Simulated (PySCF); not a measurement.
## Atomic charges against the basis set

Compound: F5Ge2H.
Atom-mapped SMILES: `[F:1][GeH:2]([F:3])[Ge:4]([F:5])([F:6])[F:7]` (hydrogens: H8 on Ge2)

PBE0 throughout (PySCF), one geometry, spherical d and f functions. Geometry: PBE0-D3(BJ)/def2-SVP; no solvent, vibrations or thermal averaging. The calculation is non-relativistic, for germanium too. Atoms taken as equivalent share a column and are averaged.

Mulliken charges (e):

```tsv
basis	functions	F1/F3	Ge2	Ge4	F5/F6/F7	H8
STO-3G	62	-0.220	+0.533	+0.674	-0.229	-0.082
pcSseg-0	97	-0.475	+1.001	+1.395	-0.477	-0.016
6-31G	101	-0.427	+0.945	+1.211	-0.421	-0.038
cc-pVDZ	129	-0.345	+0.759	+0.980	-0.340	-0.029
6-31G*	136	-0.385	+0.754	+1.092	-0.380	+0.064
def2-SVP	139	-0.370	+0.821	+1.063	-0.367	-0.042
aug-cc-pVDZ	196	-0.568	+0.991	+1.689	-0.575	+0.181
cc-pVTZ	250	-0.334	+0.762	+0.947	-0.330	-0.051
def2-TZVP	257	-0.341	+0.671	+0.957	-0.335	+0.058
pcSseg-2	320	-0.406	+0.920	+1.143	-0.406	-0.033
```

IAO charges (e):

```
      basis  functions   F1/F3     Ge2     Ge4  F5/F6/F7      H8
     STO-3G         62  -0.348  +0.830  +1.033    -0.348  -0.125
   pcSseg-0         97  -0.454  +0.990  +1.329    -0.455  -0.046
      6-31G        101  -0.475  +1.043  +1.363    -0.472  -0.041
    cc-pVDZ        129  -0.490  +1.094  +1.413    -0.486  -0.069
     6-31G*        136  -0.493  +1.093  +1.423    -0.490  -0.060
   def2-SVP        139  -0.493  +1.101  +1.421    -0.488  -0.071
aug-cc-pVDZ        196  -0.505  +1.122  +1.450    -0.500  -0.063
    cc-pVTZ        250  -0.507  +1.130  +1.462    -0.502  -0.071
  def2-TZVP        257  -0.508  +1.133  +1.466    -0.504  -0.071
   pcSseg-2        320  -0.509  +1.133  +1.467    -0.504  -0.069
```

Hirshfeld charges (e):

```tsv
basis	functions	F1/F3	Ge2	Ge4	F5/F6/F7	H8
STO-3G	62	-0.160	+0.397	+0.478	-0.164	-0.062
pcSseg-0	97	-0.240	+0.578	+0.647	-0.238	-0.032
6-31G	101	-0.232	+0.551	+0.603	-0.227	-0.009
cc-pVDZ	129	-0.211	+0.512	+0.556	-0.209	-0.019
6-31G*	136	-0.210	+0.501	+0.549	-0.207	-0.008
def2-SVP	139	-0.214	+0.517	+0.564	-0.212	-0.019
aug-cc-pVDZ	196	-0.227	+0.541	+0.599	-0.224	-0.013
cc-pVTZ	250	-0.218	+0.525	+0.577	-0.216	-0.018
def2-TZVP	257	-0.222	+0.532	+0.587	-0.220	-0.016
pcSseg-2	320	-0.224	+0.535	+0.594	-0.222	-0.016
```

ESP-fitted charges (e):

```
      basis  functions   F1/F3     Ge2     Ge4  F5/F6/F7      H8
     STO-3G         62  -0.139  +0.300  +0.518    -0.169  -0.032
   pcSseg-0         97  -0.295  +0.629  +0.963    -0.328  -0.017
      6-31G        101  -0.312  +0.633  +1.007    -0.347  +0.024
    cc-pVDZ        129  -0.243  +0.508  +0.733    -0.259  +0.024
     6-31G*        136  -0.222  +0.441  +0.686    -0.243  +0.047
   def2-SVP        139  -0.245  +0.513  +0.745    -0.263  +0.021
aug-cc-pVDZ        196  -0.234  +0.469  +0.684    -0.245  +0.048
    cc-pVTZ        250  -0.231  +0.470  +0.684    -0.244  +0.040
  def2-TZVP        257  -0.236  +0.480  +0.706    -0.251  +0.037
   pcSseg-2        320  -0.240  +0.478  +0.734    -0.259  +0.044
```

Some averages cover members that differ in this geometry, most widely: F5/F6/F7, ESP-fitted in 6-31G -0.358 to -0.326; F5/F6/F7, ESP-fitted in pcSseg-2 -0.268 to -0.241; F5/F6/F7, ESP-fitted in def2-TZVP -0.260 to -0.234; F5/F6/F7, ESP-fitted in pcSseg-0 -0.337 to -0.312 e.

**Question.** Which scheme is steadiest as the basis changes?

**Answer.** Largest range over the bases for any column: Hirshfeld 0.18 e, IAO 0.43 e, ESP-fitted 0.49 e, Mulliken 1.02 e. Hirshfeld charges move least and Mulliken charges most, counted in e. Without the minimal STO-3G basis the ranges are Hirshfeld 0.10, IAO 0.14, ESP-fitted 0.32, Mulliken 0.74 e.

**Question.** How much do the charges still move between the two largest bases, def2-TZVP and pcSseg-2?

**Answer.** At most, over all atoms: Mulliken 0.249 e, IAO 0.001 e, Hirshfeld 0.007 e, ESP-fitted 0.028 e.

**Question.** What do the same runs give for the total energy, the frontier levels and the dipole moment?

**Answer.** 
| basis | energy (Eh) | HOMO (eV) | LUMO (eV) | μ (D) |
| --- | --- | --- | --- | --- |
| STO-3G | -4597.9183 | -4.10 | 4.10 | 1.09 |
| pcSseg-0 | -4647.0950 | -9.91 | -2.05 | 2.87 |
| 6-31G | -4652.2054 | -10.30 | -2.21 | 3.40 |
| cc-pVDZ | -4652.9647 | -9.89 | -1.53 | 2.76 |
| 6-31G* | -4652.4321 | -9.85 | -1.41 | 2.75 |
| def2-SVP | -4652.0997 | -9.97 | -1.50 | 2.75 |
| aug-cc-pVDZ | -4653.0322 | -10.18 | -1.89 | 2.86 |
| cc-pVTZ | -4653.3049 | -10.06 | -1.64 | 2.76 |
| def2-TZVP | -4653.2614 | -10.09 | -1.65 | 2.77 |
| pcSseg-2 | -4653.3373 | -10.17 | -1.76 | 2.85 |

The dipole is fixed by the density alone, so its range of 2.31 D shows that the density itself changes with the basis, not only its division among atoms.

Cost: 10 timed runs behind this (inputs of 8 atoms) needed 6 to 69 s of wall time each (median 17 s), on one thread of Arm Neoverse V1. Of these: PBE0/STO-3G NMR shielding, 6 s; PBE0/6-31G NMR shielding, 12 s; PBE0/def2-SVP NMR shielding, 17 s; PBE0/6-31G* NMR shielding, 17 s; PBE0/def2-TZVP NMR shielding, 44 s; PBE0/pcSseg-2 NMR shielding, 69 s. The times give a sense of scale, and aren't a controlled comparison. The hosts were shared with other jobs.
